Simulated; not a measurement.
`C#[C][Zn][F]` + H₂ → `[F][ZnH]` + `C#C` at 298.15 K and 1 bar (hydrogenolysis of a Zn–C bond).

Program: an electronic-structure code. Geometries: PBE0-D4/def2-TZVP. ΔE: electronic, gas phase. CCSD(T)/CBS is the MP2 limit (def2-TZVPP, def2-QZVPP) plus CCSD(T) − MP2 in def2-TZVPP, frozen cores. This one scheme is used for every species. Scalar relativity is left out up to krypton.

```json
{"species": "`C#[C][Zn][F]`", "CCSD(T)/CBS energy (Eh)": "-1954.85244", "H − E (kJ/mol)": "70.5", "S (J/(mol·K))": "287.0"}
{"species": "H₂", "CCSD(T)/CBS energy (Eh)": "-1.17544", "H − E (kJ/mol)": "35.1", "S (J/(mol·K))": "130.4"}
{"species": "`[F][ZnH]`", "CCSD(T)/CBS energy (Eh)": "-1878.79355", "H − E (kJ/mol)": "32.0", "S (J/(mol·K))": "233.4"}
{"species": "`C#C`", "CCSD(T)/CBS energy (Eh)": "-77.22717", "H − E (kJ/mol)": "80.8", "S (J/(mol·K))": "200.2"}
```

H − E and S are ideal-gas, rigid-rotor, harmonic terms from PBE0-D4/def2-TZVP. For small species the MP2-based limit differs from directly extrapolated CCSD(T) by up to some mEh (0.8 for H₂); such offsets cancel only in part. 1 Eh = 2625.50 kJ/mol, R = 8.31446 J/(mol·K).

**Question.** By hand: ΔE, ΔH, ΔS and ΔG.

**Answer.** ΔE = (-1878.79355) + (-77.22717) − (-1954.85244) − (-1.17544) = 0.00716 Eh = 18.8 kJ/mol. Δ(H − E) = 32.0 + 80.8 − 70.5 − 35.1 = 7.2, so ΔH = 26.0 kJ/mol. ΔS = 233.4 + 200.2 − 287.0 − 130.4 = 16.2 J/(mol·K). ΔG = 26.0 − 298.15 × (16.2)/1000 = 21.2 kJ/mol.

**Question.** By hand: the equilibrium constant, and the temperature at which ΔG would vanish if ΔH and ΔS stayed fixed.

**Answer.** log₁₀ K = −ΔG/(RT ln 10) = -3.7. ΔG = 0 at ΔH/ΔS = 1605 K, though so small a ΔS makes that figure unsure.

ΔH outweighs TΔS. A doubt of 5 kJ/mol in ΔE shifts log₁₀ K by 0.9 here. These are equilibria of isolated gas molecules and say nothing of rates. Largest T1 diagnostic: 0.018 (customary marks: 0.02 for closed shells, 0.045 for open ones).

Wall-clock times of runs on species here (2 to 5 atoms): PBE0-D4/def2-TZVPP single point (4 runs), 0.05 to 2.5 s each; CCSD(T)/def2-TZVPP single point (2 runs), 0.1 to 1.1 s each; PBE0-D4/def2-TZVP relaxation (4 runs), 0.15 to 18 s each; CCSD(T)/def2-QZVPP single point (2 runs), 0.15 to 10 s each; PBE0-D4/def2-TZVP vibrational analysis (4 runs), 0.15 to 67 s each. They ran on 2 threads of AMD EPYC 7R13 or Arm Neoverse V1 (where recorded). Some hosts were shared, and the program was a development build.
